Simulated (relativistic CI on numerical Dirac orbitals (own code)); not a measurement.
## Electric-dipole lines of At16+

These numbers are calculated, not measured: Dirac-Coulomb-Breit CI, separate exchange-only KLI orbitals for each configuration, model QED, unscaled Slater integrals (own radial code, finite nucleus).

Configurations in the expansion (outside the closed core [Kr] 4d10 4f14): 5s²5p⁶5d, 5s²5p⁶5f, 5s²5p⁵5d², 5s²5p⁶6s, 5s²5p⁶5g, 5s5p⁶5d², 5s²5p⁶6p, 5s²5p⁵5d5f, 5s²5p⁶6d, 5s²5p⁵5d5g, 5s5p⁶5d5f, 5s²5p⁵5d6s, 5s²5p⁶7s, 5p⁶5d³, 5p⁵5d⁴. Double excitations out of closed p, d and f shells are left out; levels of such configurations are missing from the list, as are those of other unlisted configurations, and high levels can miss mixing partners. These lack a partner that the ground configuration has and come out too high: 5s²5p⁵5d5f, 5s²5p⁵5d5g, 5s²5p⁵5d6s.

```csv
λ vac (nm),Lower,Upper,A (s⁻¹),E lower (eV),E upper (eV)
7.9434,5s²5p⁶5d ²D3/2 [1],5s²5p⁵5d6s ²F°5/2 [60],2.74e+11,0.000,156.085
8.0168,5s²5p⁶5d ²D5/2 [2],5s²5p⁵5d6s ²F°7/2 [64],2.76e+11,5.675,160.329
9.7944,5s²5p⁶5d ²D3/2 [1],5s²5p⁵5d² ²D°3/2 [48],1.59e+12,0.000,126.587
9.9683,5s²5p⁶5d ²D5/2 [2],5s²5p⁵5d² ²P°3/2 [51],1.07e+12,5.675,130.053
9.9883,5s²5p⁶5d ²D5/2 [2],5s²5p⁵5d² ²F°7/2 [50],1.21e+12,5.675,129.803
10.000,5s²5p⁶6s ²S1/2 [7],5s²5p⁵5d6s ²P°3/2 [170],1.36e+12,77.521,201.500
10.023,5s²5p⁶6s ²S1/2 [7],5s²5p⁵5d6s ²P°1/2 [169],1.37e+12,77.521,201.218
10.026,5s²5p⁶5d ²D5/2 [2],5s²5p⁵5d² ²D°5/2 [49],1.38e+12,5.675,129.333
10.116,5s²5p⁶5d ²D3/2 [1],5s²5p⁵5d² ²P°1/2 [43],8.74e+11,0.000,122.563
10.738,5s²5p⁶5d ²D3/2 [1],5s²5p⁵5d² ²F°5/2 [37],8.10e+11,0.000,115.467
10.749,5s²5p⁶5f ²F°7/2 [34],5s²5p⁵5d5f ²G9/2 [186],4.32e+11,102.242,217.584
11.407,5s²5p⁵5d² ⁴D°5/2 [8],5s²5p⁵5d5f ²G7/2 [143],2.25e+11,79.099,187.790
11.463,5s²5p⁵5d² ⁴D°1/2 [3],5s²5p⁵5d5f ⁴F3/2 [123],3.33e+11,74.251,182.415
11.484,5s²5p⁵5d² ⁴D°3/2 [4],5s²5p⁵5d5f ⁴F3/2 [123],2.63e+11,74.453,182.415
11.567,5s²5p⁵5d² ⁴D°3/2 [4],5s²5p⁵5d5f ⁴G5/2 [118],2.99e+11,74.453,181.644
11.668,5s²5p⁵5d² ⁴G°11/2 [14],5s²5p⁵5d5f ²I13/2 [146],1.85e+11,82.243,188.506
11.690,5s²5p⁵5d² ²F°5/2 [37],5s²5p⁵5d5f ²G7/2 [196],5.12e+11,115.467,221.525
11.707,5s²5p⁵5d² ⁴P°5/2 [13],5s²5p⁵5d5f ²G7/2 [143],2.09e+11,81.885,187.790
11.743,5s²5p⁵5d² ⁴F°5/2 [5],5s²5p⁵5d5f ⁴G5/2 [118],3.62e+11,76.067,181.644
11.761,5s²5p⁵5d² ²G°9/2 [20],5s²5p⁵5d5f ²H11/2 [156],1.87e+11,86.216,191.635
11.860,5s²5p⁵5d² ⁴F°5/2 [5],5s²5p⁵5d5f ²F7/2 [114],1.33e+11,76.067,180.603
11.879,5s²5p⁵5d² ²F°7/2 [17],5s²5p⁵5d5f ²G9/2 [152],2.56e+11,85.129,189.503
12.021,5s²5p⁵5d² ⁴G°9/2 [11],5s5p⁶5d² ²F7/2 [128],1.68e+11,80.605,183.743
12.072,5s²5p⁶5d ²D3/2 [1],5s²5p⁶5f ²F°5/2 [35],4.67e+11,0.000,102.707
12.109,5s²5p⁵5d² ⁴G°7/2 [6],5s²5p⁵5d5f ⁴H9/2 [109],5.06e+11,77.190,179.580
12.142,5s²5p⁵5d² ²G°9/2 [25],5s²5p⁵5d5f ²H11/2 [156],6.46e+11,89.523,191.635
12.163,5s²5p⁵5d² ⁴G°7/2 [38],5s²5p⁵5d5f ⁴H9/2 [190],5.48e+11,116.417,218.356
12.208,5s²5p⁵5d² ²H°11/2 [21],5s²5p⁵5d5f ²I13/2 [146],6.74e+11,86.946,188.506
12.228,5s²5p⁵5d² ⁴G°9/2 [11],5s²5p⁵5d5f ⁴H11/2 [121],4.79e+11,80.605,181.997
12.235,5s²5p⁵5d² ²G°9/2 [42],5s²5p⁵5d5f ²H11/2 [194],5.04e+11,118.925,220.258
12.237,5s²5p⁵5d² ⁴F°5/2 [5],5s²5p⁵5d5f ²G7/2 [102],1.12e+11,76.067,177.383
12.337,5s²5p⁵5d² ⁴G°11/2 [14],5s²5p⁵5d5f ⁴H13/2 [124],5.23e+11,82.243,182.738
12.358,5s²5p⁵5d² ²G°7/2 [15],5s²5p⁵5d5f ⁴F9/2 [127],2.52e+11,83.236,183.566
12.453,5s²5p⁵5d² ⁴D°7/2 [44],5s²5p⁵5d5f ⁴F9/2 [199],6.87e+11,122.668,222.231
12.462,5s²5p⁵5d² ²G°9/2 [20],5s²5p⁵5d5f ⁴G11/2 [137],5.05e+11,86.216,185.705
12.503,5s²5p⁵5d² ⁴D°3/2 [4],5s²5p⁵5d5f ⁴D5/2 [88],1.90e+11,74.453,173.620
12.555,5s²5p⁶5d ²D3/2 [1],5s²5p⁶6p ²P°1/2 [31],4.08e+11,0.000,98.753
12.839,5s²5p⁶5d ²D5/2 [2],5s²5p⁶5f ²F°7/2 [34],3.42e+11,5.675,102.242
13.010,5s²5p⁵5d² ²D°5/2 [33],5s²5p⁵5d5f ²F7/2 [162],5.33e+11,100.455,195.754
13.077,5s²5p⁶5f ²F°5/2 [35],5s²5p⁵5d5f ²G7/2 [167],5.55e+11,102.707,197.516
13.081,5s²5p⁶5d ²D5/2 [2],5s²5p⁵5d² ²D°5/2 [33],3.34e+11,5.675,100.455
13.132,5s²5p⁶5f ²F°7/2 [34],5s²5p⁵5d5f ²H9/2 [165],6.27e+11,102.242,196.655
13.134,5s²5p⁶5d ²D5/2 [2],5s²5p⁵5d² ²P°3/2 [32],2.63e+11,5.675,100.075
13.200,5s²5p⁶6s ²S1/2 [7],5s²5p⁵5d6s ²P°3/2 [80],3.61e+11,77.521,171.452
13.516,5s²5p⁶5d ²D3/2 [1],5s²5p⁵5d² ²D°3/2 [27],2.11e+11,0.000,91.731
```

Terms are leading LS components. Brackets give the number of a level in order of energy, since labels repeat. The list gives strong lines, with weight on those to low levels, without lines whose two gauges differ by over a factor of 2.5, among the lowest 200 of 566 levels, so that lines to higher ones, which can be the strongest, are missing. Levels whose partners in the same complex of configurations lie outside the list can be far off, and so can their lines. Rates are taken at the computed energies, electric ones in the length gauge.

At this charge energies of transitions that change n are usually good to better than 1 %, and those within a shell (Δn = 0) to a few per cent.

LS names give the leading component of a level, which can be under half, so a name can repeat, a term be missing and a line seem to break the LS rules.

The run behind this took 2.1 s (wall time) on one thread of AMD EPYC 7R43 (Zen 3). The host was shared, so the time is rough.
